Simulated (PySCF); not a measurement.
## Two-photon absorption: `O=c1cc1[SiH3]`, C$_{3}$H$_{4}$OSi

Molfile (atoms numbered from 1):
```
C3H4OSi
     RDKit          3D

  9  9  0  0  0  0  0  0  0  0999 V2000
    2.3381   -1.4905    0.4444 O   0  0  0  0  0  0  0  0  0  0  0  0
    1.6365   -0.5646    0.1745 C   0  0  0  0  0  0  0  0  0  0  0  0
    1.4235    0.7801   -0.2087 C   0  0  0  0  0  0  0  0  0  0  0  0
    0.3217    0.0118   -0.0026 C   0  0  0  0  0  0  0  0  0  0  0  0
   -1.5446   -0.0959    0.0082 Si  0  0  0  0  0  4  0  0  0  0  0  0
    1.7689    1.7525   -0.4802 H   0  0  0  0  0  0  0  0  0  0  0  0
   -1.9232   -0.4628    1.3709 H   0  0  0  0  0  0  0  0  0  0  0  0
   -2.1087    1.2018   -0.3661 H   0  0  0  0  0  0  0  0  0  0  0  0
   -1.8986   -1.1262   -0.9656 H   0  0  0  0  0  0  0  0  0  0  0  0
  1  2  2  0
  2  3  1  0
  3  4  2  0
  4  5  1  0
  4  2  1  0
  3  6  1  0
  5  7  1  0
  5  8  1  0
  5  9  1  0
M  END
```

Method used: PySCF, TDDFT CAM-B3LYP/def2-SVPD excited states, vertical, gas phase. Geometry: GFN2-xTB.

Singlets 5 and 6 lie within 0.01 eV of each other, so their separate moments and overlaps can depend on how they mix.

**Question.** Give the one- and two-photon strengths of the lowest singlets.

**Answer.** δ for parallel linear polarisation; σ at the peak of a Lorentzian of half width 0.1 eV, single beam; Ω is circular over linear.
```csv
state,E (eV),f,photon λ (nm),δ (au),σ (GM),Ω,main
S1,3.88,0.000,638,<0.1,0.00,–,HOMO→LUMO 0.97
S2,5.39,0.000,460,0.28,0.00,1.50,"HOMO→LUMO+3 0.71, HOMO→LUMO+7 0.22"
S3,6.29,0.012,394,1.14,0.02,0.52,"HOMO→LUMO+1 0.59, HOMO−1→LUMO 0.27"
S4,6.41,0.092,387,4.72,0.07,1.05,"HOMO−1→LUMO 0.65, HOMO→LUMO+1 0.27"
S5,7.01,0.002,354,0.4,0.01,1.50,"HOMO−2→LUMO 0.69, HOMO−4→LUMO 0.18"
```

Among these, the strongest one-photon state is S4, the strongest two-photon state S4, with a dipole change of 3.5 D (relaxed, norm of the difference vector).

Time and hardware: the PySCF run behind this (9 atoms in its input) took 15 s on one thread of Arm Neoverse V1. The host was shared with other jobs.
